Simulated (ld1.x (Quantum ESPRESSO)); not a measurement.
Reading a pseudo-wave (Po (Z = 84))

Columns: radius, all-electron u(r) and pseudo u(r) of the 6s shell (level -16.91 eV) of polonium in the configuration [Xe] 4f14 5d10 6s2 6p4; PBE, scalar-relativistic, TM scheme, ld1.x (Quantum ESPRESSO) 7.5.

```csv
r (bohr),all-electron,pseudo
0.090,0.1061,-0.0728
0.180,0.0322,-0.1383
0.270,-0.2684,-0.1903
0.360,-0.1762,-0.2249
0.450,0.0978,-0.2419
0.540,0.3240,-0.2453
0.630,0.4194,-0.2417
0.720,0.3903,-0.2385
0.810,0.2742,-0.2425
0.900,0.1112,-0.2594
0.990,-0.0672,-0.2948
1.080,-0.2395,-0.3529
1.170,-0.3934,-0.4341
1.260,-0.5229,-0.5311
1.350,-0.6262,-0.6267
1.440,-0.7045,-0.7045
1.530,-0.7598,-0.7598
1.620,-0.7951,-0.7951
1.710,-0.8134,-0.8134
1.800,-0.8178,-0.8178
1.890,-0.8109,-0.8109
1.980,-0.7951,-0.7951
2.070,-0.7723,-0.7723
2.160,-0.7445,-0.7445
2.250,-0.7129,-0.7129
2.340,-0.6789,-0.6789
```

Question: How many radial nodes do the two functions have?

Answer: The all-electron 6s function has n − l − 1 = 5 (the table is too coarse to show those close to the nucleus); the pseudo-wave has 0, since the states of the same l below it are removed with the core.

Question: At about which radius was the pseudo-wave matched?

Answer: 1.45 bohr, where the columns begin to agree (steps of 0.09 bohr).

Question: Is the pseudo-wave norm-conserving?

Answer: Yes: the TM scheme keeps the norm inside the radius equal to the all-electron one, which fixes the energy derivative of the logarithmic derivative at the level.

The run behind this took 1.4 s on one thread (processor not recorded).
